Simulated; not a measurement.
All-electron atom: Nb in [Ar] 3d10 4s2 4p5 4d4 5s1 5p1 (not the ground configuration).

Method: Dirac Kohn-Sham, HCTH/407, spin-unpolarised, spherical densities, point nucleus; open shells fill j = l - 1/2 first; computed with a radial shooting solver on a logarithmic mesh with Libxc functionals.

Energy parts (hartree):
part                       energy
total                 -3821.32660
kinetic                3955.22754
electron-nucleus      -9219.57061
Hartree                1564.22596
exchange-correlation   -121.20948

Orbitals (lengths in bohr, moments of r in powers of bohr):
orbital,occ.,eigenvalue (hartree),<r^2>,<r>
1s1/2,2,-690.9180,0.001759,0.03611
2s1/2,2,-97.00987,0.02939,0.1577
2p1/2,2,-89.11738,0.02222,0.1346
2p3/2,4,-85.59647,0.02360,0.1390
3s1/2,2,-16.43835,0.2245,0.4425
3p1/2,2,-13.45536,0.2234,0.4378
3p3/2,4,-12.88294,0.2339,0.4482
3d3/2,4,-7.60486,0.2221,0.4292
3d5/2,6,-7.49775,0.2256,0.4327
4s1/2,2,-2.36127,1.491,1.147
4p1/2,2,-1.52633,1.814,1.259
4p3/2,3,-1.44612,1.900,1.288
4d3/2,4,-0.25728,4.319,1.881
4d5/2,0,-0.24984,4.416,1.901
5s1/2,1,-0.20499,13.49,3.429
5p1/2,1,-0.08130,27.37,4.826
5p3/2,0,-0.07689,29.14,4.982

The highest occupied level is 5p1/2 at -2.212 eV. The configuration is held as typed, so some empty levels lie below it. The density falls to 0.001 e/bohr^3 at r = 5.04 bohr.

The run behind this took 0.2 s of wall time on one thread (processor not recorded).
